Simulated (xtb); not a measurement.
xtb input (GFN2-xTB):

```bash
xtb mol.xyz --gfn 2 --sp --chrg -1 --uhf 0
```
mol.xyz:
```
17

C      2.50816554    -0.19319897     0.04710574
C      1.13015895    -0.77633961    -0.17599021
C      0.06625295     0.04601979    -0.26577777
C      0.03361950     1.57137540    -0.19857788
C     -1.31964331    -0.55133792    -0.44511142
C     -2.17956736    -0.52491130     0.82789127
H      2.93153336    -0.58700177     0.98177660
H      3.19548690    -0.53497966    -0.73929011
H      2.62192210     0.91625286     0.09952466
H     -0.41336947     2.00747596    -1.10620179
H      1.03140349     2.00055135    -0.08887362
H     -0.57021395     1.94828076     0.64034001
H     -1.87478179    -0.03162790    -1.24630142
H     -1.18096594    -1.58928177    -0.75652625
H     -2.32884773     0.49585476     1.19301185
H     -1.67410883    -1.08904923     1.61624367
H     -3.17197554    -0.96611977     0.66905782
```

End of the output:

```
         :::::::::::::::::::::::::::::::::::::::::::::::::::::
         ::                     SUMMARY                     ::
         :::::::::::::::::::::::::::::::::::::::::::::::::::::
         :: total energy             -18.520381604999 Eh    ::
         :: gradient norm              0.023866886304 Eh/a0 ::
         :: HOMO-LUMO gap              3.721668834742 eV    ::
         ::.................................................::
         :: SCC energy               -18.794324362880 Eh    ::
         :: -> isotropic ES            0.119935284705 Eh    ::
         :: -> anisotropic ES          0.019112137289 Eh    ::
         :: -> anisotropic XC          0.009128694669 Eh    ::
         :: -> dispersion             -0.011576829375 Eh    ::
         :: repulsion energy           0.273942757881 Eh    ::
         :: add. restraining           0.000000000000 Eh    ::
         :: total charge              -1.000000000000 e     ::
         :::::::::::::::::::::::::::::::::::::::::::::::::::::

           -------------------------------------------------
          |                Property Printout                |
           -------------------------------------------------

    * Orbital Energies and Occupations

         #    Occupation            Energy/Eh            Energy/eV
      -------------------------------------------------------------
         1        2.0000           -0.4392881             -11.9536
       ...           ...                  ...                  ...
         6        2.0000           -0.3330407              -9.0625
         7        2.0000           -0.3242061              -8.8221
         8        2.0000           -0.2975993              -8.0981
         9        2.0000           -0.2896742              -7.8824
        10        2.0000           -0.2866896              -7.8012
        11        2.0000           -0.2809908              -7.6461
        12        2.0000           -0.2693076              -7.3282
        13        2.0000           -0.2678935              -7.2898
        14        2.0000           -0.2541520              -6.9158
        15        2.0000           -0.2301969              -6.2640
        16        2.0000           -0.1902952              -5.1782
        17        2.0000           -0.1117739              -3.0415
        18        2.0000           -0.0607620              -1.6534 (HOMO)
        19                          0.0760068               2.0683 (LUMO)
        20                          0.2755526               7.4982
        21                          0.2865975               7.7987
        22                          0.3027074               8.2371
        23                          0.3133340               8.5263
        24                          0.3218720               8.7586
        25                          0.3441298               9.3642
        26                          0.3515068               9.5650
        27                          0.3770822              10.2609
        28                          0.3817555              10.3881
        29                          0.3959685              10.7749
       ...                                ...                  ...
        35                          0.8525009              23.1977
      -------------------------------------------------------------
                  HL-Gap            0.1367688 Eh            3.7217 eV
             Fermi-level            0.0076224 Eh            0.2074 eV

     #   Z          covCN         q      C6AA      α(0)
     1   6 C        3.749    -0.036    21.288     6.580
     2   6 C        1.963    -0.345    41.978    10.463
     3   6 C        2.938    -0.081    30.025     8.987
     4   6 C        3.749    -0.066    21.826     6.663
     5   6 C        3.805    -0.045    21.381     6.583
     6   6 C        3.747    -0.076    22.016     6.693
     7   1 H        0.923    -0.053     4.155     3.188
     8   1 H        0.923    -0.054     4.193     3.202
     9   1 H        0.920    -0.078     4.865     3.449
    10   1 H        0.923    -0.050     4.095     3.164
    11   1 H        0.924    -0.022     3.479     2.917
    12   1 H        0.923    -0.048     4.033     3.141
    13   1 H        0.923    -0.036     3.758     3.032
    14   1 H        0.924     0.000     3.053     2.733
    15   1 H        0.924     0.001     3.043     2.728
    16   1 H        0.924     0.011     2.874     2.651
    17   1 H        0.924    -0.022     3.467     2.912

 Mol. C6AA /au·bohr⁶  :       2668.756904
 Mol. C8AA /au·bohr⁸  :      56459.346667
 Mol. α(0) /au        :         79.085395

Wiberg/Mayer (AO) data.
largest (>0.10) Wiberg bond orders for each atom

 ---------------------------------------------------------------------------
     #   Z sym  total        # sym  WBO       # sym  WBO       # sym  WBO
 ---------------------------------------------------------------------------
     1   6 C    3.943 --     2 C    1.002     8 H    0.978     7 H    0.978
                             9 H    0.950
     2   6 C    3.038 --     3 C    1.880     1 C    1.002
     3   6 C    3.877 --     2 C    1.880     5 C    0.983     4 C    0.957
     4   6 C    3.963 --    10 H    0.978    11 H    0.977    12 H    0.976
                             3 C    0.957
     5   6 C    3.971 --     6 C    0.999     3 C    0.983    14 H    0.979
                            13 H    0.972
     6   6 C    3.993 --     5 C    0.999    16 H    0.990    15 H    0.987
                            17 H    0.987
     7   1 H    0.997 --     1 C    0.978
     8   1 H    0.997 --     1 C    0.978
     9   1 H    0.994 --     1 C    0.950
    10   1 H    0.997 --     4 C    0.978
    11   1 H    0.999 --     4 C    0.977
    12   1 H    0.998 --     4 C    0.976
    13   1 H    0.999 --     5 C    0.972
    14   1 H    1.000 --     5 C    0.979
    15   1 H    1.000 --     6 C    0.987
    16   1 H    1.000 --     6 C    0.990
    17   1 H    0.999 --     6 C    0.987
 ---------------------------------------------------------------------------

Topologies differ in total number of bonds
Writing topology from bond orders to xtbtopo.mol

molecular dipole:
                 x           y           z       tot (Debye)
 q only:       -1.241      -0.014       0.202
   full:       -1.273       0.807       0.315       3.914
Note: The following floating-point exceptions are signalling: IEEE_UNDERFLOW_FLAG IEEE_DENORMAL
normal termination of xtb
molecular quadrupole (traceless):
                xx          xy          yy          xz          yz          zz
 q only:       -8.494       1.019       2.351       0.321       0.259       6.143
  q+dip:       -4.842       2.343       0.508       1.077      -0.340       4.334
   full:       -5.133       2.771      -0.154       0.791      -0.379       5.287

           -------------------------------------------------
          | TOTAL ENERGY              -18.520381604999 Eh   |
          | GRADIENT NORM               0.023866886304 Eh/α |
          | HOMO-LUMO GAP               3.721668834742 eV   |
           -------------------------------------------------

------------------------------------------------------------------------
------------------------------------------------------------------------
 total:
 SCF:
```
